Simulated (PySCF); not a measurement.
Compound: C3H5F2OS2Si (doublet state).
Cartesian coordinates in Å at the GFN2-xTB level; atoms count from 1:
```xyz
14
C3H5F2OS2Si angstrom
F     -2.9562    1.7440    0.5095
C     -1.9867    1.0812   -0.1219
F     -2.5981    0.1815   -0.9338
O     -1.2255    0.4577    0.8118
C     -0.0752   -0.1768    0.3186
C      0.5341   -0.9471    1.4744
S      2.0322   -1.8203    0.9550
Si     2.9029   -0.0722    0.0266
S      1.0989    1.0706   -0.3597
H     -1.4267    1.7832   -0.7673
H     -0.3280   -0.8503   -0.5114
H      0.7661   -0.2676    2.2951
H     -0.1755   -1.6978    1.8207
H      3.4371   -0.4866   -1.2600
```

The hyperfine couplings belong to this conformer and change with its torsions.

The species is `FC(F)O[C@@H]1CS[SiH]S1` [radical].

Method: UKS B3LYP, pcH-1 on C F H O S Si, non-relativistic, mean-field spin-orbit, GIAO in PySCF 2.14.0. One conformer (not necessarily the lowest) at the GFN2-xTB geometry, without solvent, vibrations or thermal averaging. The geometry wasn't refined by DFT: couplings that depend on bond lengths, twists or pyramidal angles can differ widely from those at the functional's own minimum, by a factor of two or more for some ions and for spin on atoms past the first row. Stability of the SCF solution: not tested.

Q: Predict the first-order ENDOR lines of F1, H14, H11, H12 and H13 under fast tumbling at B = 3335.7 mT (W band).

A: ν± = |νn ± a/2|, one line for each electron-spin manifold; νn = |g_N| × 7.62259 MHz/T × B.

| nuclei | isotope | g_N | νn (MHz) | a_iso (MHz) | lower line (MHz) | upper line (MHz) |
| --- | --- | --- | --- | --- | --- | --- |
| F1 | 19F | 5.2577 | 133.69 | 0.77 | 133.30 | 134.07 |
| H14 | 1H | 5.5857 | 142.03 | 186.18 | 48.93 | 235.12 |
| H11 | 1H | 5.5857 | 142.03 | 9.77 | 137.14 | 146.91 |
| H12 | 1H | 5.5857 | 142.03 | 6.43 | 138.81 | 145.24 |
| H13 | 1H | 5.5857 | 142.03 | 5.07 | 139.49 | 144.56 |

Q: Which pairs are centred on the nuclear Larmor frequency, and which on half the coupling?

A: Centred on νn, since |a| < 2νn: F1, H14, H11, H12 and H13. No pair has |a| > 2νn.

The PySCF run behind this (14 atoms in its input) needed 2.4 min of wall time on one thread of Arm Neoverse V1, with a peak memory of 1.2 GiB. The host was shared with other jobs, which can slow a run.
